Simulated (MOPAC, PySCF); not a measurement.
C3H8Si2, SMILES `C([SiH2]C)=C=[SiH2]`, neutral singlet in the gas phase. 

Cartesian coordinates (Å):
```xyz
13

C     -1.6783     0.6837     0.3308
Si    -1.1644    -1.0174    -0.2406
C      0.7053    -1.2285    -0.1945
C      1.5180    -0.2753     0.1708
Si     2.4045     1.0762     0.6713
H     -1.3497     0.8646     1.3553
H     -2.7647     0.7846     0.2945
H     -1.2391     1.4554    -0.3029
H     -1.7642    -2.0699     0.6192
H     -1.6187    -1.2704    -1.6323
H      1.1125    -2.1988    -0.4910
H      2.8531     1.2005     2.0647
H      2.9856     1.9953    -0.3166
```
Charge 0, multiplicity 1.

All levels are single points at this geometry (B3LYP-D3(BJ)/def2-TZVP); Pople sets use spherical d functions. Orbital energies aren't observables, and empty levels follow the basis.

PM7 in MOPAC gives dipole (D) = 1.88.

Task: Estimate the dipole (D) from each of these levels: ωB97X-D3(BJ)/def2-TZVP in PySCF; B3LYP/6-311+G** in PySCF; B3LYP/6-31G* in PySCF; M06-2X/6-31G* in PySCF; PBE/6-31G* in PySCF; HF/3-21G in PySCF; HF/6-31G* in PySCF; AM1 in MOPAC.

Result: 
| level | dipole (D) |
|---|---|
| ωB97X-D3(BJ)/def2-TZVP in PySCF | 0.88 |
| B3LYP/6-311+G** in PySCF | 0.75 |
| B3LYP/6-31G* in PySCF | 0.58 |
| M06-2X/6-31G* in PySCF | 0.62 |
| PBE/6-31G* in PySCF | 0.58 |
| HF/3-21G in PySCF | 0.54 |
| HF/6-31G* in PySCF | 0.72 |
| AM1 in MOPAC | 0.77 |
